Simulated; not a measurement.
Program: an electronic-structure code. Geometries: PBE0-D4/def2-TZVP. ΔE: electronic, gas phase. CBS: MP2 limit from def2 TZ/QZ plus the TZ coupled-cluster correction, frozen cores. This one scheme is used for every species. DFT in def2-TZVPP. Each species was taken in one conformer, which may not be the lowest.

Reaction (cleavage of the Si–B bond): `NB(O)[SiH2]Cl` + CH₃NH₂ → `CN[SiH2]Cl` + `NBO`

**Question.** Is it downhill or uphill in electronic energy at CCSD(T)/CBS, and by how much? (Best estimate.)

**Answer.** Computed: Downhill: ΔE = -20.6 kcal/mol.

**Question.** What do these levels give: B97M-V, PBE0-D4, PBE-QIDH, r2SCAN, HF/def2-SVP, CCSD/def2-TZVPP? (An estimate is asked.)

**Answer.** The program gave: B97M-V -19.1, PBE0-D4 -18.1, PBE-QIDH -20.4, r2SCAN -19.7, HF/def2-SVP -22.6, CCSD/def2-TZVPP -20.9 kcal/mol.

Largest T1 diagnostic among the species: 0.012.

In def2-TZVPP, CCSD(T) changes the Hartree–Fock value by +3.7 kcal/mol (the triples alone add +0.5 kcal/mol) and MP2 changes it by +1.8 kcal/mol. Leaving LDA and LC-ωPBE aside and taking each functional with its dispersion term where it has one, the values, not all of them listed here, spread over 5.3 kcal/mol, from BHLYP-D4 to revPBE-D4. LDA lies −1.3 kcal/mol from PBE without D4.

Wall-clock times of runs on species here (7 to 10 atoms): revPBE-D4/def2-TZVPP single point (4 runs), 0.85 to 2.4 s each; PBE0-D4/def2-TZVP vibrational analysis (4 runs), 25 s to 2.5 min each. They ran on 2 to 4 threads of Arm Neoverse V1 (where recorded). Some hosts were shared with other jobs. The program was a development build.
